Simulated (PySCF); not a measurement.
Compound: C₄H₈BF.
SMILES: `CB(C)/C=C\F`

Computed with PBE0-D3(BJ)/def2-SVP geometry optimisation, gas phase (PySCF 2.14.0).

Masses are those of the commonest isotopes; rigid-rotor values at the optimised geometry. 

What are A, B and C (GHz)?

Ia = 81.21, Ib = 226.84, Ic = 301.86 u·Å²; 505379 MHz·u·Å²/I gives 6223, 2228 and 1674 MHz, that is A = 6.2230, B = 2.2279, C = 1.6742 GHz.

What kind of rotor is it?

An asymmetric top: κ = (2 × 2228 − 6223 − 1674)/(6223 − 1674) = -0.76.

Is it planar, by Δ = Ic − Ia − Ib?

Not planar: Δ = Ic − Ia − Ib = -6.20 u·Å². For a rigid frame Δ = −2 Σ m c², so Σ m c² = 3.10 u·Å² lies off the ab plane: 3.08 from hydrogen and 0.02 from heavier atoms. The atom farthest from that plane is 0.88 Å away.

Predict some low-J microwave lines.

The dipole components are |μa| = 0.28 D, |μb| = 1.24 D, |μc| = 0.02 D. The squared components, which scale the intensities, stand as 0.05 : 1.00 : 0.00 (a : b : c). Some lines, for components of 0.1 D or more:

```
type  branch         J(Ka,Kc)    MHz  lower level (cm⁻¹)
   a       Q  1(1,0) ← 1(1,1)    554               0.263
   a       Q  2(1,1) ← 2(1,2)   1661               0.505
   b       R  2(0,2) ← 1(1,1)   3755               0.263
   a       R  1(0,1) ← 0(0,0)   3902               0.000
   b       Q  1(1,0) ← 1(0,1)   4549               0.130
   b       Q  2(1,1) ← 2(0,2)   5156               0.389
   a       R  2(1,2) ← 1(1,1)   7251               0.263
   a       R  2(0,2) ← 1(0,1)   7751               0.130
   b       R  1(1,1) ← 0(0,0)   7897               0.000
   a       R  2(1,1) ← 1(1,0)   8358               0.282
   b       R  2(1,2) ← 1(0,1)  11246               0.130
   b       Q  2(2,0) ← 2(1,1)  12039               0.561
   b       Q  2(2,1) ← 2(1,2)  13646               0.505
   b       R  2(2,1) ← 1(1,0)  20343               0.282
   b       R  2(2,0) ← 1(1,1)  20951               0.263
```

Not checked by PBE0-D3(BJ)/def2-SVP frequencies. Zero-point vibration and centrifugal distortion are left out. A rigid rotor knows nothing of internal rotation, which can split or shift real lines. Quadrupole hyperfine structure (11B) is left out.

Time: 82 s wall; peak memory 0.49 GiB. Hardware: an Arm Neoverse N1 with one thread, no GPU, on a shared host. This is the geometry optimisation.

Shape of the structure used: `[CH3:1][B:2]([CH3:3])/[CH:4]=[CH:5]\[F:6]`: C1–B2–C4–C5 -2°.
